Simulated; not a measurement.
# Abstraction of F: GeH2F2 + C2H3Sn → GeH2F + C2H3FSn

Species: GeH2F2 (difluorogermane) `[F][GeH2][F]`, singlet; C2H3Sn `C#[C][SnH2]`, doublet; GeH2F `[F][GeH2]`, doublet; C2H3FSn `C#[C][SnH2][F]`, singlet. A radical takes F: the energy is the difference in strength between the Ge–F bond broken and the Sn–F bond made.

Shapes, held fixed at every level: PBE0-D4/def2-TZVP. Programs: an electronic-structure code. The zero-point and thermal change to 298 K, harmonic and unscaled (PBE0-D4/def2-TZVP), is -1.5 kJ/mol.

Estimate ΔH(298 K) of this reaction.

The highest level, CCSD(T)/def2-TZVPP, gives ΔH(298 K) = +66.1 kJ/mol; the levels span +53.2 to +66.1. The column of differences is taken from that level and isn't an error. No measured value is set beside it here. Open shells run unrestricted unless RO is named. For atoms past krypton def2 sets carry core potentials with scalar relativity. Relativity is left out for Ge unless named. Correlated rows may include outer-core shells of Ge, Sn, which these sets cover unevenly.

```tsv
level	kind	ΔH(298 K) (kJ/mol)	less CCSD(T)/def2-TZVPP
HF/def2-TZVPP	Hartree–Fock	+62.6	-3.5
SPW92/def2-TZVPP	LDA	+63.4	-2.7
PBE-D4/def2-TZVPP	GGA	+53.2	-12.9
r2SCAN-D4/def2-TZVPP	meta-GGA	+58.8	-7.3
B3LYP-D4/def2-TZVPP	global hybrid	+55.2	-10.9
BHLYP-D4/def2-TZVPP	global hybrid	+59.7	-6.4
B2PLYP/def2-TZVPP	double hybrid	+59.2	-6.9
CCSD(T)/def2-TZVPP	coupled cluster or CI	+66.1	0.0
```

Time and hardware: 32 timed runs behind this (inputs of 4 to 7 atoms) needed 0.71 s to 3.2 min of wall time each (median 3.9 s), on 2 threads (processor not recorded). For example: PBE-D4/def2-TZVPP single point (4 runs), 1.4 to 4.1 s each; CCSD(T)/def2-TZVPP single point (4 runs), 8 s to 2.9 min each. This isn't a like-for-like benchmark. The program was a development build.
